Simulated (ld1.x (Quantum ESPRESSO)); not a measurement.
## Eu: ultrasoft pseudisation with LDA (PZ), fully relativistic reference atom.

Eu, ultrasoft, made with ld1.x (Quantum ESPRESSO) 7.5 (LDA (PZ), fully relativistic). Core [Kr] 4d10 4f7, reference 5s2 5p6 5d0 6s2 6p0. Waves: 5s (bound): rcut 2.05, rcutus 2.35 bohr; 6s (bound): rcut 2.05, rcutus 2.35 bohr; 5p (bound): rcut 2.35, rcutus 2.90 bohr; 6p (bound, empty): rcut 2.35, rcutus 2.90 bohr; 5d (bound, empty): rcut 2.35, rcutus 3.25 bohr; 5d channel at 0.4 Ry: rcut 2.35, rcutus 3.25 bohr. Local part: all-electron potential smoothed inside 2.40 bohr (lloc = -1). Core correction: none. Augmentation charge: PSQ, inside the norm-conserving radii.

Open shells are filled in proportion to 2j + 1 (rel_dist='average').

Calculated quality:

```json
{
  "Configuration tests": "test run stopped at test 5 of 7 (negative rho)",
  "Lowest eigenvalue of the overlap operator": "-7.13 (p1/2 channel); it is negative, so in a basis up to 400 Ry S is not positive definite and the file is unfit for use",
  "Density cutoff estimated by the generator": "74 Ry"
}
```

The ghost test of this file was not conclusive. Its overlap operator is not positive definite in a basis up to 400 Ry (lowest eigenvalue p1/2 -7.13, p3/2 -1.26), so the file is unfit for use: the generalised eigenproblem breaks down once the basis is large enough, and its test numbers describe a broken file.

Generation and tests took about 3 s on one core of a shared server CPU.
